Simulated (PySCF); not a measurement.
Species: C₃H₃IN₂.
SMILES with atom numbers: `[I:1][c:2]1[n:3][cH:4][cH:5][nH:6]1` (hydrogens: H7 on C4; H8 on C5; H9 on N6)

Computed by this run: PySCF, PBE0-D3(BJ)/def2-SVP geometry optimisation, gas phase, def2 core potentials past Kr; density fitting, grid level 1; the optimiser is geomeTRIC in internal coordinates, started from a GFN2-xTB structure with every atom displaced at random (about 0.01 Å).

Geometry at step 3:
```
atom  x, y, z in Å
I1      2.6435   -0.0548    0.5664
C2      0.5721    0.0418    0.4327
N3     -0.1516    1.1163    0.5664
C4     -1.4418    0.6991    0.4044
C5     -1.4778   -0.6563    0.1678
N6     -0.1698   -1.0714    0.1879
H7     -2.2757    1.3984    0.4649
H8     -2.2940   -1.3426   -0.0091
H9      0.1802   -2.0103    0.0541
```

Q: What forces act on the atoms?

A: 
```tsv
atom	Fx (eV/Å)	Fy (eV/Å)	Fz (eV/Å)
I1	0.012	0.004	-0.003
C2	0.235	0.065	0.024
N3	0.185	-0.112	0.005
C4	-0.052	-0.188	-0.050
C5	-0.059	0.078	0.009
N6	-0.145	0.366	0.063
H7	0.004	-0.060	-0.008
H8	-0.187	-0.140	-0.036
H9	0.007	-0.013	-0.005
```

The largest, 0.40 eV/Å, acts on N6; the rms over all components is 0.118 eV/Å. The forces sum to zero within rounding, as they must for an isolated molecule in no field.

Q: Give the force on N6 in Eh/bohr and in nN.

A: 0.398 eV/Å ÷ 51.422 = 0.00775 Eh/bohr, and 0.398 eV/Å × 1.602 = 0.64 nN.

Q: How far is this geometry from the end of the optimisation?

A: 0.005 eV above it, and 0.007 Å rms away after alignment. The bonds farthest from their final lengths, with half the difference of the two atoms' forces along the bond (positive lengthens):

```csv
bond,now (Å),final (Å),force along bond (eV/Å)
C5–H8,1.081,1.087,+0.12
N3–C4,1.366,1.369,+0.13
C4–C5,1.376,1.374,-0.14
C2–N3,1.302,1.301,-0.06
```

The angle farthest from its final value is C2–N6–C5, 106.0° against 106.8°.

The cost below is that of the whole optimisation. The run took 45 s wall on one thread of an Intel Xeon Platinum 8375C at 2.90 GHz, shared host with 128 logical CPUs at a one-minute load of 56, and the process peaked at 0.47 GiB of memory.
